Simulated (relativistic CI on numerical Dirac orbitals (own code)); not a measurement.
**Calculated levels, Mt⁶¹⁺**

These numbers are calculated, not measured: Dirac-Coulomb-Breit CI, orbitals from a KLI potential per configuration, model QED (radiative potential, 1s self-energy scaled to tabulated hydrogen-like ionisation energies), unscaled Slater integrals (own radial code, finite nucleus).

Configurations in the expansion (outside the closed core [Ar] 3d10): 4s2 4p6 4d10 4f2, 4s2 4p6 4d9 4f3, 4s2 4p5 4d10 4f3, 4s2 4p6 4d10 4f 5s, 4s2 4p6 4d10 4f 5p, 4s2 4p6 4d10 5s2, 4s 4p6 4d10 4f3, 4s2 4p6 4d9 4f2 5s, 4s2 4p6 4d10 5s 5p, 4s2 4p6 4d10 4f 5d, 4s2 4p6 4d9 4f 5s2, 4s2 4p6 4d9 4f2 5p, 4s2 4p6 4d10 5s 5d, 4s2 4p6 4d10 5p2, 4s2 4p6 4d10 4f 5f, 4s2 4p6 4d9 4f 5s 5p. Levels of other configurations are missing.

| No. | Configuration | Term | J | E (eV) | % | Next component (%) | Landé g |
| --- | --- | --- | --- | --- | --- | --- | --- |
| 41 | 4d9 4f3(2K°) | 3H° | 4 | 422.715 | 27 | 22 1G° | 1.008 |
| 42 | 4d9 4f3(2K°) | 3M° | 9 | 422.888 | 34 | 22 1M° | 1.048 |
| 43 | 4d9 4f3(2G°) | 3H° | 6 | 423.344 | 30 | 27 3K° | 1.030 |
| 44 | 4d9 4f3(4F°) | 5G° | 5 | 423.357 | 30 | 19 3H° | 1.133 |
| 45 | 4d9 4f3(4F°) | 3F° | 2 | 424.104 | 27 | 14 5S° | 1.190 |
| 46 | 4d9 4f3(2K°) | 3M° | 10 | 424.715 | 38 | 29 3N° | 1.047 |
| 47 | 4d9 4f3(4I°) | 3L° | 7 | 424.733 | 33 | 32 3I° | 1.032 |
| 48 | 4d9 4f3(2K°) | 3H° | 5 | 424.831 | 27 | 25 3I° | 1.037 |
| 49 | 4d9 4f3(2P°) | 3F° | 4 | 425.009 | 26 | 23 5D° | 1.221 |
| 50 | 4d9 4f3(4I°) | 5G° | 2 | 425.630 | 28 | 28 3F° | 0.789 |
| 51 | 4d9 4f3(2K°) | 3I° | 6 | 426.079 | 30 | 25 3H° | 1.046 |
| 52 | 4d9 4f3(2G°) | 3I° | 7 | 426.400 | 40 | 32 3K° | 1.095 |
| 53 | 4d9 4f3(4G°) | 3D° | 1 | 426.626 | 32 | 32 5D° | 1.049 |
| 54 | 4d9 4f3(4D°) | 3P° | 0 | 426.661 | 46 | 35 5D° |  |
| 55 | 4d9 4f3(2K°) | 1I° | 6 | 427.310 | 25 | 20 3K° | 1.037 |
| 56 | 4d9 4f3(2K°) | 3L° | 8 | 427.332 | 35 | 35 3K° | 1.067 |
| 57 | 4d9 4f3(4F°) | 3H° | 4 | 427.809 | 29 | 26 3F° | 1.058 |
| 58 | 4d9 4f3(4F°) | 3G° | 3 | 428.658 | 22 | 19 3D° | 1.065 |
| 59 | 4d9 4f3(4S°) | 3D° | 2 | 429.621 | 31 | 20 1D° | 1.169 |
| 60 | 4d9 4f3(2G°) | 3I° | 6 | 429.976 | 24 | 22 1I° | 1.060 |
| 61 | 4d9 4f3(2K°) | 3H° | 5 | 430.955 | 30 | 21 3I° | 1.007 |
| 62 | 4d9 4f3(4F°) | 3F° | 2 | 431.716 | 40 | 19 3D° | 0.831 |
| 63 | 4d9 4f3(2K°) | 1L° | 8 | 432.263 | 34 | 23 3K° | 1.034 |
| 64 | 4d9 4f3(2G°) | 3D° | 1 | 432.960 | 49 | 23 5D° | 1.036 |
| 65 | 4d9 4f3(2I°) | 3G° | 3 | 433.679 | 38 | 14 1F° | 0.992 |
| 66 | 4d9 4f3(2D°) | 3S° | 1 | 434.095 | 26 | 19 5D° | 1.510 |
| 67 | 4d9 4f3(2I°) | 3H° | 4 | 434.306 | 28 | 21 3G° | 1.014 |
| 68 | 4d9 4f3(4G°) | 5I° | 6 | 434.439 | 38 | 28 3I° | 1.066 |
| 69 | 4d9 4f3(4G°) | 5D° | 0 | 434.999 | 57 | 26 3P° |  |
| 70 | 4d9 4f3(4F°) | 5F° | 4 | 435.821 | 20 | 18 5G° | 1.132 |

Energies count from the lowest computed level; ° marks odd parity. Percentages are summed over parent terms; the parents shown are those of the largest component, closed shells are left out there.

The mean weight of the leading LS term, summed over parents, in these 30 levels is 32 %, and that of the leading jj configuration (from the same eigenvectors) 97 %, so jj coupling describes them better and the LS labels are nominal.

At this charge energies of transitions that change n are usually good to better than 1 %, and those within a shell (Δn = 0) to a few per cent.

LS names give the leading component of a level, which can be under half, so a name can repeat, a term be missing and a line seem to break the LS rules.

The calculation behind this took 1.9 s (wall time) on one thread (processor not recorded).
